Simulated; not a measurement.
A nudged elastic band was laid between two geometries of C$_{2}$H$_{9}$GaSi$_{2}$ (14 atoms, charge 0, multiplicity 1).

Computed with RKS revPBE-D4/def2-SVP.

```yaml
movable_images: 5
climbing_image: yes
spring: 5.0 eV/Å²
optimiser: quadratic models (default)
start_path: through a guess of the saddle point
force_threshold: 0.05 eV/Å
iteration_limit: 60
end_points: relaxed
```

Initial state:

```xyz
14
Properties=species:S:1:pos:R:3
C -1.086 1.402 0.855
C 0.362 1.357 0.340
Si 0.679 -0.017 -0.953
Si 0.222 -2.193 -0.160
Ga 0.760 -4.073 -1.894
H -1.226 2.200 1.614
H -1.378 0.439 1.325
H -1.804 1.596 0.032
H 1.073 1.190 1.179
H 0.649 2.327 -0.122
H 2.120 0.046 -1.409
H -1.235 -2.199 0.274
H 1.024 -2.345 1.123
H -0.174 0.240 -2.176
```

Final state:

```xyz
14
Properties=species:S:1:pos:R:3
C -0.434 1.328 1.393
C -0.197 1.428 -0.122
Si 0.796 -0.036 -0.849
Si -0.204 -2.147 -0.511
Ga 1.157 -4.111 -1.569
H -1.011 2.196 1.776
H 0.524 1.293 1.954
H -0.999 0.409 1.654
H 0.350 2.362 -0.377
H -1.165 1.476 -0.669
H 2.177 -0.054 -0.230
H -1.611 -2.044 -1.078
H -0.385 -2.309 0.990
H 0.992 0.180 -2.333
```

**Question.** Which bonds break or form, and what moves?

**Answer.** No bond is made or broken. The dihedral H9–C2–Si3–H14 goes from -175 to -56°. The two ends are copies of one structure, up to a mirror image or an exchange of like atoms.

**Question.** Give the energies along the band, and the barrier.

**Answer.** The forces met the threshold. The highest image is number 3 of 0 to 6, 1.7 kcal/mol above the ends, which have the same energy within 2 meV. A vibrational analysis at the climbing image gives one clearly imaginary mode, 95i cm⁻¹: a first-order saddle point.

```
image  path coordinate (Å)  energy (kcal/mol)  dihedral H9–C2–Si3–H14 (°)
    0                 0.00                0.0                        -175
    1                 0.94                0.3                        -158
    2                 1.87                1.2                        -137
    3                 2.81                1.7                        -114
    4                 3.83                1.1                         -89
    5                 4.85                0.2                         -68
    6                 5.87                0.0                         -56
```

**Question.** What is the geometry of the highest image?

**Answer.** 
```xyz
14
Properties=species:S:1:pos:R:3
C -0.814 1.195 1.179
C 0.238 1.501 0.100
Si 0.855 -0.016 -0.914
Si -0.131 -2.081 -0.338
Ga 0.608 -4.025 -1.916
H -1.114 2.114 1.725
H -0.432 0.470 1.927
H -1.731 0.751 0.740
H 1.134 1.973 0.557
H -0.160 2.241 -0.627
H 2.353 -0.162 -0.764
H -1.637 -1.879 -0.371
H 0.207 -2.340 1.121
H 0.614 0.227 -2.390
```

**Question.** What are the harmonic wavenumbers there?

**Answer.** 95i, 28, 38, 102, 209, 230, 241, 303, 359, 405, 548, 550, 613, 658, 748, 774, 870, 907, 949, 955, 1029, 1197, 1215, 1353, 1391, 1428, 1431, 2056, 2074, 2099, 2115, 2963, 2973, 3024, 3044, 3059 cm⁻¹.

The run took 5.1 min on 2 threads of Intel(R) Xeon(R) Platinum 8488C (Sapphire Rapids), on a shared host, peak memory 0.24 GiB.
